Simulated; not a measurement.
Kinetic energies: the exact non-interacting value of the Kohn-Sham orbitals and orbital-free approximations, in hartree. Species: Ra+ [Rn] 7s1; Ba2+ [Xe]; Zn27+ [He] 2s1; Am [Rn] 5f7 7s2. Method: non-relativistic Kohn-Sham, PBE, spin-polarised, spherical densities, point nucleus; computed with a radial shooting solver on a logarithmic mesh with Libxc functionals. Every spin shell is full or empty, so the densities are truly spherical. Functionals are evaluated on that one density, not self-consistently.

functional          Ra+     Ba2+    Zn27+       Am
exact           23093.1  7882.52  981.875  27694.9
Thomas-Fermi      22063   7476.4   884.12    26490
TF + vW/9         22943   7827.2   985.07    27518
revAPBEK          23137   7902.2   990.61    27746
Perdew 92         22944   7827.9   985.27    27520
Thakkar           22911   7832.0   984.89    27470
PG1               25856   9016.0   1446.3    30913
DePristo-Kress    23050   7871.6   980.14    27643
Ernzerhof         22988   7847.7   1012.7    27570

Time and hardware: 4 timed runs behind this took 0.12 to 0.49 s of wall time each, on one thread (processor not recorded).
